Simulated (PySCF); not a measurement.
## Nonlinear optical response: SMILES OCc1ncc(Br)[n-]1, [C4H4BrN2O]-, charge -1

Geometry:
```json
{"atom": "O1", "x (Å)": "-2.463", "y (Å)": "0.507", "z (Å)": "-0.148"}
{"atom": "C2", "x (Å)": "-1.658", "y (Å)": "-0.649", "z (Å)": "-0.048"}
{"atom": "C3", "x (Å)": "-0.217", "y (Å)": "-0.259", "z (Å)": "0.001"}
{"atom": "N4", "x (Å)": "0.114", "y (Å)": "1.040", "z (Å)": "-0.051"}
{"atom": "C5", "x (Å)": "1.468", "y (Å)": "1.035", "z (Å)": "0.014"}
{"atom": "C6", "x (Å)": "1.860", "y (Å)": "-0.276", "z (Å)": "0.102"}
{"atom": "Br7", "x (Å)": "3.635", "y (Å)": "-0.941", "z (Å)": "0.222"}
{"atom": "N8", "x (Å)": "0.800", "y (Å)": "-1.113", "z (Å)": "0.095"}
{"atom": "H9", "x (Å)": "-1.809", "y (Å)": "1.232", "z (Å)": "-0.154"}
{"atom": "H10", "x (Å)": "-1.850", "y (Å)": "-1.303", "z (Å)": "-0.914"}
{"atom": "H11", "x (Å)": "-1.936", "y (Å)": "-1.209", "z (Å)": "0.860"}
{"atom": "H12", "x (Å)": "2.057", "y (Å)": "1.934", "z (Å)": "-0.005"}
```

Total charge -1.

Method: quadratic response CAM-B3LYP/def2-SVPD first hyperpolarisability, Taylor convention, gas phase (PySCF). Geometry: GFN2-xTB.

The calculation is non-relativistic, which matters for the atoms heavier than Zn. For a gas-phase anion, states above the detachment energy (about 2.8 eV, taken as minus the energy of the highest occupied orbital) lie in the continuum and depend on the basis.

**Question.** Give β for the processes computed.

**Answer.** In au, Taylor convention; the vector part is βᵢ = ⅓ Σⱼ (βᵢⱼⱼ + βⱼᵢⱼ + βⱼⱼᵢ):
```tsv
process	λ (nm)	β vector norm	β HRS	depolarisation ratio
static β(0;0,0)	∞	318.9	122.5	6.75
second harmonic β(−2ω;ω,ω)	1064	370.0	142.8	6.76
Pockels β(−ω;ω,0)	1064	334.3	–	–
```

**Question.** Which lowest excitations and polarisabilities go with it?

**Answer.** S1 4.43 eV (f = 0.002); S2 5.17 eV (f = 0.000); S3 5.63 eV (f = 0.000); isotropic α 94.4 au static, 95.4 au at 1064 nm, 98.8 au at 532 nm.

Timing: the PySCF run behind this (12 atoms in its input) took 43 s on one thread of Arm Neoverse V1, with a peak memory of 1 GiB. The host was shared with other jobs.
